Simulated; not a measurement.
Values are calculated unless marked as measured or tabulated.
The platinum ion Pt+, configuration [Xe] 4f14 5d8 6s1 (not the ground configuration).

Level of theory: scalar-relativistic Kohn-Sham, PBE, spin-polarised, spherical densities, point nucleus; open shells are filled with parallel spins first (spin-orbit coupling, left out, can overturn this in heavy ions) (a radial shooting solver on a logarithmic mesh with Libxc functionals).

Energy parts (hartree):
total: -18413.1498
kinetic: 20541.4604
electron-nucleus: -45731.5364
Hartree: 7130.7788
exchange-correlation: -353.8526

Orbitals (lengths in bohr, moments of r in powers of bohr; r(90%) holds 90 % of the orbital's charge):
orbital  occ.  eigenvalue (hartree)       <r^4>  r(90%)
1s up       1             -2883.004   4.513e-07  0.0313
1s down     1             -2883.004   4.513e-07  0.0313
2s up       1             -506.8041  0.00006651   0.112
2s down     1             -506.7990  0.00006651   0.112
2p up       3             -439.2070  0.00005365   0.106
2p down     3             -439.2027  0.00005365   0.106
3s up       1             -119.3629    0.002412   0.274
3s down     1             -119.3607    0.002412   0.274
3p up       3             -99.68185    0.002641   0.281
3p down     3             -99.67947    0.002641   0.281
3d up       5             -78.36165    0.002032   0.264
3d down     5             -78.35782    0.002032   0.264
4s up       1             -25.97795     0.05459   0.595
4s down     1             -25.97264     0.05459   0.595
4p up       3             -19.52501     0.07301   0.641
4p down     3             -19.51996     0.07297   0.641
4d up       5             -11.69418      0.1023   0.699
4d down     5             -11.68828      0.1021   0.699
4f up       7              -2.99473      0.2227   0.834
4f down     7              -2.98608      0.2194   0.832
5s up       1              -4.17178       1.510    1.36
5s down     1              -4.13584       1.492    1.36
5p up       3              -2.48827       2.875    1.60
5p down     3              -2.44245       2.826    1.59
5d up       5              -0.63172       16.83    2.48
5d down     3              -0.57117       17.29    2.49
6s up       1              -0.53682       90.89    3.81
6s down     0              -0.47995       100.9    3.92

The highest occupied level is 6s up at -14.608 eV. Summed over all electrons, <r^2> = 51.56 bohr^2, which gives a Langevin (diamagnetic) susceptibility term of -40.8 x 10^-6 cm^3/mol. Spin moment in Bohr magnetons: 3. The density falls to 0.001 e/bohr^3 at r = 4.01 bohr.

Timing: the run behind this needed 0.33 s of wall time on one thread (processor not recorded).
